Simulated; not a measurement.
Molecular dynamics of Fe

input.yaml

```yaml
accuracy: low
crystal:
  lattice:
    - [5.74, 0.0, 0.0]
    - [0.0, 8.61, 0.0]
    - [0.0, 0.0, 17.305]
  atoms:
    - { symbol: Fe, position: [0.25, 0.1666667, 0.0577868], spin: 2.92 }
    - { symbol: Fe, position: [0.75, 0.1666667, 0.0577868], spin: 2.94 }
    - { symbol: Fe, position: [0.25, 0.5, 0.0577868], spin: 2.93 }
    - { symbol: Fe, position: [0.75, 0.5, 0.0577868], spin: 2.95 }
    - { symbol: Fe, position: [0.25, 0.8333333, 0.0577868], spin: 2.93 }
    - { symbol: Fe, position: [0.75, 0.8333333, 0.0577868], spin: 2.95 }
    - { symbol: Fe, position: [0.0014513, 0.00073336, 0.13585238], spin: 2.42 }
    - { symbol: Fe, position: [0.50003538, 0.00058908, 0.1357444], spin: 2.42 }
    - { symbol: Fe, position: [0.00145062, 0.33457531, 0.13605368], spin: 2.43 }
    - { symbol: Fe, position: [0.49995215, 0.33482771, 0.13604602], spin: 2.43 }
    - { symbol: Fe, position: [0.00170037, 0.66747703, 0.13604747], spin: 2.44 }
    - { symbol: Fe, position: [0.50007857, 0.66735721, 0.13605308], spin: 2.44 }
    - { symbol: Fe, position: [0.25129183, 0.16793897, 0.22031665], spin: 2.65 }
    - { symbol: Fe, position: [0.75044847, 0.16792292, 0.22026144], spin: 2.57 }
    - { symbol: Fe, position: [0.2508907, 0.50232342, 0.22193113], spin: 2.54 }
    - { symbol: Fe, position: [0.75084198, 0.49850118, 0.21967779], spin: 2.49 }
    - { symbol: Fe, position: [0.25129117, 0.83273945, 0.22188005], spin: 2.53 }
    - { symbol: Fe, position: [0.75083772, 0.83706516, 0.21956282], spin: 2.47 }
    - { symbol: Fe, position: [-0.00178408, 0.00173618, 0.30205161], spin: 2.78 }
    - { symbol: Fe, position: [0.50399292, 0.00138446, 0.30225286], spin: 2.78 }
    - { symbol: Fe, position: [-0.0021444, 0.33483093, 0.30236583], spin: 2.79 }
    - { symbol: Fe, position: [0.50378036, 0.334875, 0.30233523], spin: 2.78 }
    - { symbol: Fe, position: [-0.01209473, 0.66989828, 0.29842346], spin: 2.86 }
    - { symbol: Fe, position: [0.51661978, 0.66874271, 0.29823836], spin: 2.86 }
    - { symbol: Fe, position: [0.25101109, 0.16813651, 0.37348312], spin: 2.76 }
magnetization:
  spin_polarized: true
basis:
  ecutwfc: 420.0
kpoints:
  mp_grid: { grid: [2, 1, 1] }
hamiltonian:
  xc: pbe
scf:
  occupations: { method: fermi_dirac, width: 0.05 }
  lower_state_search: "off"
md:
  timestep: 3
  n_steps: 50
  ensemble: nvt_langevin
  temperature: 700.0
  initial_velocities: maxwell_boltzmann
  seed: 555025
  friction: 0.05
  constraints: [{ sites: [0, 1, 2, 3, 4, 5] }]
```

Launched with:

```bash
$ dft run input.yaml --threads 4 --pin off --max-ram 10240MiB --backend cpu --events-out ev --progress --plain --runs-dir out
```

It starts from a relaxed structure.

Output, in part (step lines):

```
md step     0: t =     0.00 fs  T =   700.0 K  F+E_penalty+E_count = -111995.82178345 eV  E_kin = 1.719158 eV  (27 SCF iters)
md step     1: t =     3.00 fs  T =   716.3 K  F+E_penalty+E_count = -111995.80200110 eV  E_kin = 1.759122 eV  (17 SCF iters)
md step     2: t =     6.00 fs  T =   744.2 K  F+E_penalty+E_count = -111995.74217813 eV  E_kin = 1.827602 eV  (18 SCF iters)
md step     3: t =     9.00 fs  T =   822.7 K  F+E_penalty+E_count = -111995.64724942 eV  E_kin = 2.020599 eV  (18 SCF iters)
md step     4: t =    12.00 fs  T =   717.0 K  F+E_penalty+E_count = -111995.53091810 eV  E_kin = 1.761002 eV  (17 SCF iters)
md step     5: t =    15.00 fs  T =   605.9 K  F+E_penalty+E_count = -111995.41579148 eV  E_kin = 1.487963 eV  (15 SCF iters)
md step     6: t =    18.00 fs  T =   531.7 K  F+E_penalty+E_count = -111995.31484628 eV  E_kin = 1.305757 eV  (15 SCF iters)
md step     7: t =    21.00 fs  T =   545.6 K  F+E_penalty+E_count = -111995.22901196 eV  E_kin = 1.340032 eV  (15 SCF iters)
md step     8: t =    24.00 fs  T =   575.7 K  F+E_penalty+E_count = -111995.15449280 eV  E_kin = 1.413975 eV  (15 SCF iters)
md step     9: t =    27.00 fs  T =   467.4 K  F+E_penalty+E_count = -111995.08117970 eV  E_kin = 1.147871 eV  (15 SCF iters)
md step    10: t =    30.00 fs  T =   387.6 K  F+E_penalty+E_count = -111995.01656631 eV  E_kin = 0.951825 eV  (15 SCF iters)
md step    11: t =    33.00 fs  T =   294.8 K  F+E_penalty+E_count = -111994.95680041 eV  E_kin = 0.724081 eV  (16 SCF iters)
md step    12: t =    36.00 fs  T =   309.9 K  F+E_penalty+E_count = -111994.90723093 eV  E_kin = 0.761073 eV  (15 SCF iters)
md step    13: t =    39.00 fs  T =   471.6 K  F+E_penalty+E_count = -111994.89121278 eV  E_kin = 1.158209 eV  (16 SCF iters)
md step    14: t =    42.00 fs  T =   479.3 K  F+E_penalty+E_count = -111994.89337774 eV  E_kin = 1.177079 eV  (16 SCF iters)
md step    15: t =    45.00 fs  T =   524.2 K  F+E_penalty+E_count = -111994.88025824 eV  E_kin = 1.287367 eV  (18 SCF iters)
md step    16: t =    48.00 fs  T =   542.0 K  F+E_penalty+E_count = -111994.84946241 eV  E_kin = 1.331112 eV  (20 SCF iters)
md step    17: t =    51.00 fs  T =   485.9 K  F+E_penalty+E_count = -111994.82686485 eV  E_kin = 1.193463 eV  (19 SCF iters)
md step    18: t =    54.00 fs  T =   572.8 K  F+E_penalty+E_count = -111994.81925318 eV  E_kin = 1.406794 eV  (20 SCF iters)
md step    19: t =    57.00 fs  T =   438.6 K  F+E_penalty+E_count = -111994.81148060 eV  E_kin = 1.077254 eV  (19 SCF iters)
md step    20: t =    60.00 fs  T =   595.4 K  F+E_penalty+E_count = -111994.82932716 eV  E_kin = 1.462357 eV  (19 SCF iters)
md step    21: t =    63.00 fs  T =   679.2 K  F+E_penalty+E_count = -111994.88744327 eV  E_kin = 1.668005 eV  (19 SCF iters)
md step    22: t =    66.00 fs  T =   821.0 K  F+E_penalty+E_count = -111994.95605672 eV  E_kin = 2.016300 eV  (18 SCF iters)
md step    23: t =    69.00 fs  T =   779.4 K  F+E_penalty+E_count = -111995.02980426 eV  E_kin = 1.914217 eV  (19 SCF iters)
md step    24: t =    72.00 fs  T =   869.4 K  F+E_penalty+E_count = -111995.08221765 eV  E_kin = 2.135168 eV  (17 SCF iters)
md step    25: t =    75.00 fs  T =   769.9 K  F+E_penalty+E_count = -111995.09650696 eV  E_kin = 1.890917 eV  (17 SCF iters)
md step    26: t =    78.00 fs  T =   791.4 K  F+E_penalty+E_count = -111995.09347163 eV  E_kin = 1.943665 eV  (18 SCF iters)
md step    27: t =    81.00 fs  T =   715.1 K  F+E_penalty+E_count = -111995.06878024 eV  E_kin = 1.756212 eV  (19 SCF iters)
md step    28: t =    84.00 fs  T =   754.2 K  F+E_penalty+E_count = -111995.03078447 eV  E_kin = 1.852194 eV  (17 SCF iters)
md step    29: t =    87.00 fs  T =   954.3 K  F+E_penalty+E_count = -111994.99472175 eV  E_kin = 2.343616 eV  (18 SCF iters)
md step    30: t =    90.00 fs  T =   895.8 K  F+E_penalty+E_count = -111994.94470980 eV  E_kin = 2.200060 eV  (18 SCF iters)
md step    31: t =    93.00 fs  T =   866.1 K  F+E_penalty+E_count = -111994.89683133 eV  E_kin = 2.127068 eV  (16 SCF iters)
md step    32: t =    96.00 fs  T =   818.7 K  F+E_penalty+E_count = -111994.84288216 eV  E_kin = 2.010574 eV  (16 SCF iters)
md step    33: t =    99.00 fs  T =   689.7 K  F+E_penalty+E_count = -111994.77593350 eV  E_kin = 1.693812 eV  (16 SCF iters)
md step    34: t =   102.00 fs  T =   735.6 K  F+E_penalty+E_count = -111994.71430523 eV  E_kin = 1.806524 eV  (17 SCF iters)
md step    35: t =   105.00 fs  T =   763.9 K  F+E_penalty+E_count = -111994.63344213 eV  E_kin = 1.876006 eV  (17 SCF iters)
md step    36: t =   108.00 fs  T =   742.9 K  F+E_penalty+E_count = -111994.54299028 eV  E_kin = 1.824447 eV  (17 SCF iters)
md step    37: t =   111.00 fs  T =   684.7 K  F+E_penalty+E_count = -111994.45933971 eV  E_kin = 1.681565 eV  (16 SCF iters)
md step    38: t =   114.00 fs  T =   843.4 K  F+E_penalty+E_count = -111994.39713353 eV  E_kin = 2.071459 eV  (16 SCF iters)
md step    39: t =   117.00 fs  T =   743.5 K  F+E_penalty+E_count = -111994.34238614 eV  E_kin = 1.825906 eV  (17 SCF iters)
md step    40: t =   120.00 fs  T =   689.4 K  F+E_penalty+E_count = -111994.28603019 eV  E_kin = 1.693200 eV  (17 SCF iters)
md step    41: t =   123.00 fs  T =   740.3 K  F+E_penalty+E_count = -111994.24452643 eV  E_kin = 1.818164 eV  (17 SCF iters)
md step    42: t =   126.00 fs  T =   672.9 K  F+E_penalty+E_count = -111994.23926545 eV  E_kin = 1.652533 eV  (16 SCF iters)
md step    43: t =   129.00 fs  T =   662.1 K  F+E_penalty+E_count = -111994.29864328 eV  E_kin = 1.626155 eV  (16 SCF iters)
md step    44: t =   132.00 fs  T =   637.8 K  F+E_penalty+E_count = -111994.39181506 eV  E_kin = 1.566329 eV  (16 SCF iters)
md step    45: t =   135.00 fs  T =   719.2 K  F+E_penalty+E_count = -111994.48345689 eV  E_kin = 1.766345 eV  (16 SCF iters)
md step    46: t =   138.00 fs  T =   653.9 K  F+E_penalty+E_count = -111994.55403967 eV  E_kin = 1.605864 eV  (15 SCF iters)
md step    47: t =   141.00 fs  T =   705.9 K  F+E_penalty+E_count = -111994.60685505 eV  E_kin = 1.733603 eV  (13 SCF iters)
md step    48: t =   144.00 fs  T =   648.5 K  F+E_penalty+E_count = -111994.62677716 eV  E_kin = 1.592656 eV  (15 SCF iters)
md step    49: t =   147.00 fs  T =   683.7 K  F+E_penalty+E_count = -111994.61445649 eV  E_kin = 1.679075 eV  (16 SCF iters)
md step    50: t =   150.00 fs  T =   619.3 K  F+E_penalty+E_count = -111994.60554596 eV  E_kin = 1.521062 eV  (17 SCF iters)
```

All steps were run. A run of 0.15 ps of so small a system gives no equilibrium averages. Limits of this set-up: coarse k mesh, thin slab, slab without dipole correction, low accuracy level.

Mean squared displacements from the first frame to the last: Fe 0.03 Å².

Last frame:

```xyz
25
Lattice="5.7400 0.0000 0.0000 0.0000 8.6100 0.0000 0.0000 0.0000 17.3050" Properties=species:S:1:pos:R:3
Fe 1.435 1.435 1.000
Fe 4.305 1.435 1.000
Fe 1.435 4.305 1.000
Fe 4.305 4.305 1.000
Fe 1.435 7.175 1.000
Fe 4.305 7.175 1.000
Fe -0.136 -0.059 2.218
Fe 2.834 -0.063 2.217
Fe -0.045 2.922 2.192
Fe 2.874 2.832 2.332
Fe 0.005 5.696 2.193
Fe 2.785 5.657 2.306
Fe 1.397 1.398 3.795
Fe 4.162 1.508 3.557
Fe 1.338 4.279 3.824
Fe 4.327 4.351 3.770
Fe 1.514 7.315 3.655
Fe 4.390 7.103 3.571
Fe -0.214 0.026 4.940
Fe 2.936 0.177 5.233
Fe -0.042 2.820 5.111
Fe 2.686 3.035 5.252
Fe 0.061 5.752 5.131
Fe 2.802 5.960 4.962
Fe 1.252 1.365 6.374
```

Run time: 29 min on 4 threads of Arm Neoverse V1, on a shared host, peak memory 3.7 GiB.
